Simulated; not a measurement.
Values are calculated unless marked as measured or tabulated.
Cr3+, 21 electrons, occupied as [Ne] 3s2 3p5.5 3d3 4f0.5 (fractional occupations, a model configuration).

Level of theory: Dirac Kohn-Sham, PBE, spin-unpolarised, spherical densities, point nucleus; open shells fill j = l - 1/2 first (a radial shooting solver on a logarithmic mesh with Libxc functionals).

Energy parts (hartree):
part                       energy
total                 -1047.16657
kinetic                1059.61816
electron-nucleus      -2465.61514
Hartree                 406.04597
exchange-correlation    -47.21556

Orbitals (lengths in bohr, moments of r in powers of bohr):
orbital,occ.,eigenvalue (hartree),<1/r>,<r^4>,<r>,small-component weight
1s1/2,2,-217.8848,23.88,0.00007591,0.06355,7.42e-03
2s1/2,2,-26.31017,5.069,0.01803,0.2928,1.33e-03
2p1/2,2,-22.61243,5.009,0.01376,0.2578,1.31e-03
2p3/2,4,-22.29446,4.933,0.01428,0.2607,1.29e-03
3s1/2,2,-4.39710,1.604,1.267,0.8812,2.93e-04
3p1/2,2,-3.35334,1.489,1.671,0.9217,2.61e-04
3p3/2,3.5,-3.31304,1.473,1.726,0.9293,2.57e-04
3d3/2,3,-1.67087,1.205,4.047,1.059,1.80e-04
3d5/2,0,-1.66651,1.201,4.083,1.061,1.79e-04
4s1/2,0,-1.17455,0.5679,57.63,2.353,6.03e-05
4p1/2,0,-0.93416,0.4985,97.22,2.665,4.91e-05
4p3/2,0,-0.92862,0.4950,99.45,2.681,4.87e-05
4f5/2,0.5,-0.39369,0.2456,870.3,4.645,1.29e-05
4f7/2,0,-0.39368,0.2456,870.4,4.646,1.29e-05

The highest occupied level is 4f5/2 at -10.713 eV. The configuration is held as typed, so some empty levels lie below it. The density falls to 0.001 e/bohr^3 at r = 3.13 bohr. Summed over all electrons, <r^2> = 24.25 bohr^2, which gives a Langevin (diamagnetic) susceptibility term of -19.2 x 10^-6 cm^3/mol.

Run on one thread of a shared host, so times are rough (Intel(R) Xeon(R) Platinum 8559C): 0.11 s of CPU time, 0.11 s wall, 15 iterations on 2476 mesh points.
